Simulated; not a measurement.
Reactions of CH$_{4}$B$_{2}$ClF (`CB(F)BCl`).

Isolated molecules relaxed with PBE0-D4/def2-TZVP; ΔE leaves out vibrations. CCSD(T)/CBS is the MP2 limit (def2-TZVPP, def2-QZVPP) plus CCSD(T) − MP2 in def2-TZVPP, frozen cores. This one scheme is used for every species. DFT in def2-TZVPP. One conformer a species, not always the lowest. Close contacts that the SMILES don't draw, and that count in the energies: Al···F 2.01 Å in `CB(F)[NH][AlH2]`.

```
                                                                 reaction  HF/CBS(def2) (kJ/mol)  r2SCAN-D4 (kJ/mol)  ωB97X-V (kJ/mol)  MP2/CBS(def2) (kJ/mol)
                                          `CB(F)BCl` + H₂ → `FBBCl` + CH₄                    -33                  -6               -11                      -7
                            `CB(F)BCl` + `CC(N)F` → `CB(F)C(N)F` + `CBCl`                    -45                 -53               -48                     -51
                                `CB(F)BCl` + propane → `CC(C)BCl` + `CBF`                    -24                 -29               -28                     -38
                                      `CB(F)BCl` + NH₃ → `CB(N)F` + `BCl`                   -164                -153              -151                    -156
`CB(F)BCl` + `O[SiH2]O[SiH2][SiH3]` → `[SiH3][SiH2]OBCl` + `CB(F)[SiH2]O`                      9                  -9                -6                       0
                                      `CB(F)BCl` + H₂O → `CB(O)F` + `BCl`                   -192                -176              -174                    -174
                   `CB(F)BCl` + `[NH2][AlH2]` → `CB(F)[NH][AlH2]` + `BCl`                   -145                -147              -143                    -153
                                  `CB(F)BCl` + ethanol → `CCOBCl` + `CBF`                   -186                -178              -175                    -182
```

(1) Give the CCSD(T)/CBS values in the same order. (Estimate.)

Largest T1 diagnostic: 0.014, for `FBBCl`.

Results:

(1) Computed: -11, -47, -31, -151, -2, -171, -148, -176 kJ/mol.

Wall-clock times of runs on species here (2 to 13 atoms): PBE0-D4/def2-TZVPP single point (22 runs), 0.05 to 4.8 s each; wB97X-V/def2-TZVPP single point (22 runs), 0.15 to 12 s each; MP2/def2-QZVPP single point (15 runs), 3.5 to 32 s each; PBE0-D4/def2-TZVP vibrational analysis (18 runs), 0.15 s to 3.2 min each. They ran on 2 to 4 threads of various AMD EPYC, Arm Neoverse and Intel Xeon processors (where recorded). Some hosts were shared, and the program was a development build.
